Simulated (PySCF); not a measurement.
C5H6, charge +1, doublet (typed; the unrestricted solution is spin-contaminated), at a GFN2-xTB geometry (a state made from the parent by changing its charge; the spin is typed, not shown lowest). Base run: HF/6-31G* in PySCF.

Input for PySCF:
```python
from pyscf import gto, scf

mol = gto.Mole()
mol.atom = '''
    C    -0.987909    0.718684   -0.179883
    C     0.340593    1.135880   -0.136586
    C     1.219633   -0.029785    0.098999
    C     0.258634   -1.150514    0.185226
    C    -1.037660   -0.669217    0.015466
    H    -1.840432    1.357167   -0.337740
    H     0.692089    2.148207   -0.254592
    H     1.826716    0.076291    1.007253
    H     1.959306   -0.168751   -0.699937
    H     0.537003   -2.178223    0.354359
    H    -1.934426   -1.264980    0.031330
'''
mol.basis = '6-31g*'
mol.charge = 1
mol.spin = 1
mol.verbose = 4
mol.build()

mf = scf.UHF(mol)
mf.kernel()
```

Each row names what was changed in the base input (with any setting that the change needs).

```tsv
change	ΔE vs base (µEh)	fitting functions
base	0.0	-
auxbasis = def2-tzvp-ri	-8.8	470
auxbasis = autoaux	316	604
auxbasis = cc-pvdz-jkfit	236	488
exchange = seminumerical (SGX) (with mf = sgx.sgx_fit(mf, auxbasis='def2-universal-jfit'); with mf.with_df.dfj = True)	-136	311
auxbasis = def2-universal-jfit	811	311
auxbasis = def2-universal-jkfit	75.9	483
auxbasis = default (with mf = mf.density_fit())	236	488
auxbasis = even-tempered beta=1.6	50.5	986
auxbasis = cc-pvqz-jkfit	6.2	836
```

A fitting set is made for a task (jfit for Coulomb, jkfit for Coulomb and exchange, ri for correlation) and for a family of orbital bases.

Open shells are given as the SCF converged; they aren't shown to be the lowest states, and a large step between rows can be another state.
